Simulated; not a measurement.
Species: the radon ion Rn13+. Configuration: [Xe] 4f14 5d5.

Calculated with a radial shooting solver on a logarithmic mesh with Libxc functionals: Dirac Kohn-Sham, exchange-only PBE, spin-unpolarised, spherical densities, finite nucleus; open shells fill j = l - 1/2 first; Fermi nuclear charge, rms radius 5.6915 fm.

Energy parts (hartree):
part                   energy
total             -23555.9061
kinetic            27918.2151
electron-nucleus  -59397.8943
Hartree             8334.6967
exchange            -410.9236

Orbitals (lengths in bohr, moments of r in powers of bohr; r(max) is where P^2 peaks; r(90%) holds 90 % of the orbital's charge):
| orbital | occ. | eigenvalue (hartree) | <r^2> | r(max) | <r> | r(90%) |
|---|---|---|---|---|---|---|
| 1s1/2 | 2 | -3623.226 | 0.0003154 | 0.009126 | 0.01505 | 0.0277 |
| 2s1/2 | 2 | -666.2688 | 0.004698 | 0.05366 | 0.06253 | 0.0985 |
| 2p1/2 | 2 | -641.7362 | 0.003277 | 0.03889 | 0.05102 | 0.0857 |
| 2p3/2 | 4 | -540.6470 | 0.004451 | 0.04708 | 0.06045 | 0.0982 |
| 3s1/2 | 2 | -169.7902 | 0.03038 | 0.1511 | 0.1625 | 0.240 |
| 3p1/2 | 2 | -158.5814 | 0.02746 | 0.1403 | 0.1532 | 0.231 |
| 3p3/2 | 4 | -135.7073 | 0.03369 | 0.1567 | 0.1703 | 0.255 |
| 3d3/2 | 4 | -117.3874 | 0.02551 | 0.1212 | 0.1474 | 0.229 |
| 3d5/2 | 6 | -112.5953 | 0.02719 | 0.1256 | 0.1526 | 0.236 |
| 4s1/2 | 2 | -46.85291 | 0.1433 | 0.3378 | 0.3562 | 0.510 |
| 4p1/2 | 2 | -41.89432 | 0.1442 | 0.3345 | 0.3558 | 0.516 |
| 4p3/2 | 4 | -36.12752 | 0.1735 | 0.3671 | 0.3908 | 0.565 |
| 4d3/2 | 4 | -28.06922 | 0.1765 | 0.3564 | 0.3912 | 0.581 |
| 4d5/2 | 6 | -26.99168 | 0.1862 | 0.3661 | 0.4021 | 0.596 |
| 4f5/2 | 6 | -16.46431 | 0.1897 | 0.3176 | 0.4009 | 0.628 |
| 4f7/2 | 8 | -16.20174 | 0.1949 | 0.3219 | 0.4065 | 0.636 |
| 5s1/2 | 2 | -15.42978 | 0.6295 | 0.7134 | 0.7512 | 1.06 |
| 5p1/2 | 2 | -13.57231 | 0.6881 | 0.7382 | 0.7840 | 1.11 |
| 5p3/2 | 4 | -12.24677 | 0.8137 | 0.8054 | 0.8532 | 1.21 |
| 5d3/2 | 4 | -9.44051 | 1.009 | 0.8771 | 0.9471 | 1.36 |
| 5d5/2 | 1 | -9.22814 | 1.055 | 0.8980 | 0.9684 | 1.39 |
| 6s1/2 | 0 | -7.23977 | 2.276 | 1.411 | 1.434 | 1.98 |
| 6p1/2 | 0 | -6.53547 | 2.553 | 1.495 | 1.517 | 2.10 |
| 6p3/2 | 0 | -6.12074 | 2.893 | 1.603 | 1.615 | 2.23 |

The highest occupied level is 5d5/2 at -251.11 eV. The density falls to 0.001 e/bohr^3 at r = 2.13 bohr. For comparison, the ionisation energy in NIST's Atomic Spectra Database is 264 eV (theoretical). In exact Kohn-Sham theory the highest level is minus the ionisation energy, but local and semilocal functionals leave it too shallow, through self-interaction and a potential that decays too fast; potentials with the right tail come closer. Summed over all electrons, <r^2> = 17.32 bohr^2, which gives a Langevin (diamagnetic) susceptibility term of -13.7 x 10^-6 cm^3/mol.

Beside tabulated values, note that spin-unpolarised runs miss the spin-polarisation part of the exchange energy of open shells.

Timing: the calculation behind this needed 0.15 s of wall time on one thread (processor not recorded).
